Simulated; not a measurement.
Reactions of CH$_{8}$GeOSi (`O[SiH2][CH2][GeH3]`).

Calculated with an electronic-structure code (gas phase, PBE0-D4/def2-TZVP geometries, no zero-point term in ΔE). CCSD(T)/CBS adds triple-zeta CCSD(T) − MP2 to the extrapolated MP2 energy (def2 sets, frozen cores). This one scheme is used for every species. DFT in def2-TZVPP. For Ge outer-core shells are correlated without core-valence functions, which leaves a few kJ/mol of doubt a bond. Scalar relativity is left out up to krypton. Each species was taken in one conformer, which may not be the lowest.

```
                                                                    reaction  PBE-D4 (kcal/mol)  CCSD(T)/CBS(def2) (kcal/mol)
                     `O[SiH2][CH2][GeH3]` + H–F → `F[SiH2][CH2][GeH3]` + H₂O              -10.5                         -10.8
                     `O[SiH2][CH2][GeH3]` + BH₃ → `B[SiH2][CH2][GeH3]` + H₂O               22.1                          26.4
                  `O[SiH2][CH2][GeH3]` + CH₃SH → `O[SiH2]CS` + `[CH3][GeH3]`               -0.3                           0.9
             `O[SiH2][CH2][GeH3]` + `C1=CN1` → `[GeH3][N]1C=C1` + `C[SiH2]O`                1.2                           2.3
                 `O[SiH2][CH2][GeH3]` + `O=CO` → `O=C[O][GeH3]` + `C[SiH2]O`               -8.7                          -9.1
           `O[SiH2][CH2][GeH3]` + `O[SiH3]` → `[SiH3][O][GeH3]` + `C[SiH2]O`               -8.9                          -9.6
                     `O[SiH2][CH2][GeH3]` + NH₃ → `N[SiH2][CH2][GeH3]` + H₂O               10.1                          10.5
   `O[SiH2][CH2][GeH3]` + `C[SiH](O)F` → `C[SiH](F)O[SiH2]O` + `[CH3][GeH3]`              -26.8                         -29.3
`O[SiH2][CH2][GeH3]` + `NC1=C[SiH2]1` → `[GeH3][NH]C1=C[SiH2]1` + `C[SiH2]O`               -3.3                          -4.0
                             `O[SiH2][CH2][GeH3]` → `[CH3][GeH3]` + `O[SiH]`               44.1                          46.5
```

Largest T1 diagnostic: 0.016, for `O=CO`.

Wall-clock times of runs on species here (2 to 13 atoms): PBE-D4/def2-TZVPP single point (23 runs), 0.2 to 4.8 s each on 2 to 4 threads, plus one NVIDIA H100 GPU for one of the runs; PBE0-D4/def2-TZVP vibrational analysis (19 runs), 0.8 s to 4 min each on 2 to 4 threads. They ran on various AMD EPYC, Arm Neoverse and Intel Xeon processors (where recorded). Some hosts and some GPUs were shared with other jobs. The program was a development build.
